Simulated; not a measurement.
Fractional charge and spin in the 7s shell of dubnium: the spin-up occupation runs from 0 to 1 and the spin-down occupation from 0 to 1; the fullest corner is Db, [Rn] 5f14 6d(up 1.5, down 1.5) 7s(up 1, down 1). Method: scalar-relativistic Kohn-Sham, SCAN, spin-polarised, spherical densities, finite nucleus; meta-GGA in the generalised Kohn-Sham scheme; Fermi nuclear charge, rms radius of each element as measured or else 0.836 A^(1/3) + 0.57 fm; computed with a radial shooting solver on a logarithmic mesh with Libxc functionals. Energy (eV) above the fullest corner. The planes named below are the two flat planes that join the four corners, with an edge along up + down = one added electron.

| down \ up | 0 | 0.5 | 1 |
|---|---|---|---|
| 0 | 25.985 | 16.917 | 9.340 |
| 0.5 | 16.917 | 9.763 | 4.018 |
| 1 | 9.340 | 4.018 | 0.000 |

Corners above the fullest one (they belong to Db+ and the next ion): (up 1, down 0) 9.340 eV, (up 0, down 1) 9.340 eV, (up 0, down 0) 25.985 eV. With half an added electron in each spin the energy lies 0.423 eV from the planes, and with half an added electron in spin up alone -0.745 eV. The planes are only a guide here: the flat-plane condition holds for ground states with one frontier orbital, while this shell lies below other occupied shells, so the corners above the fullest one are inner-hole states and not the ground states of those ions.

Run times: 6 timed runs behind this needed 0.27 to 0.32 s of wall time each (median 0.29 s), on one thread (processor not recorded).
